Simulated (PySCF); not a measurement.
Isomers of CH8N2Si. All species are isolated molecules in the gas phase. One relaxed conformer stands for each flexible species; it need not be the lowest. Strings in code marks are SMILES.

Quantity: electronic energy of isomers of CH8N2Si relative to `CN[SiH2]N`, in kcal/mol.

A: `NCN[SiH3]`
B: `NC[SiH2]N`
C: `NC(N)[SiH3]`

Task: Order them by electronic energy of isomers of CH8N2Si relative to `CN[SiH2]N` (lowest first) at the level PBE-D3(BJ)/def2-TZVP // B3LYP-D3(BJ)/def2-TZVP (PySCF).

Result: B (15.8 kcal/mol), A (25.5 kcal/mol), C (40.1 kcal/mol)
